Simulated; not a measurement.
Mn IV, configuration [Ar] 3d4. Method: scalar-relativistic Kohn-Sham, PBE, spin-polarised, spherical densities, finite nucleus; open shells are filled with parallel spins first; Fermi nuclear charge, rms radius 3.7057 fm; computed with a radial shooting solver on a logarithmic mesh with Libxc functionals.

Unscreened Slater integrals over Kohn-Sham orbitals (eV). They are taken over the spin-up orbitals. Empty in this configuration: 4s.

integral,value
"F0(3d,3d)",24.216
"F2(3d,3d)",11.377
"F4(3d,3d)",7.1123
"F0(3d,3p)",25.758
"F2(3d,3p)",12.311
"G1(3d,3p)",15.256
"G3(3d,3p)",9.2873
"F0(3d,3s)",26.338
"G2(3d,3s)",11.648
"F0(3d,2p)",33.463
"F2(3d,2p)",6.3251
"G1(3d,2p)",4.6243
"G3(3d,2p)",2.6232
"F0(3d,4s)",13.102
"G2(3d,4s)",1.6647
"F0(3p,3p)",27.700
"F2(3p,3p)",13.906
"F0(3p,3s)",28.352
"G1(3p,3s)",18.829
"F0(3p,2p)",37.613
"F2(3p,2p)",7.4614
"G0(3p,2p)",2.9167
"G2(3p,2p)",3.0478
"F0(3p,4s)",13.363
"G1(3p,4s)",1.0373
"F0(3s,3s)",29.067
"F0(3s,2p)",38.658
"G1(3s,2p)",3.1832
"F0(3s,4s)",13.437
"G0(3s,4s)",0.74718
"F0(2p,2p)",100.53
"F2(2p,2p)",47.273
"F0(2p,4s)",14.616
"G1(2p,4s)",0.40899
"F0(4s,4s)",10.559

Derived for the open shells (J is the average intra-shell exchange parameter used in DFT+U). 3d: Racah B = F2/49 - 5 F4/441 = 0.1515 eV, C = 35 F4/441 = 0.5645 eV, C/B = 3.72, F4/F2 = 0.625, J = (F2 + F4)/14 = 1.321 eV.

The calculation behind this took 0.2 s of wall time on one thread (processor not recorded).
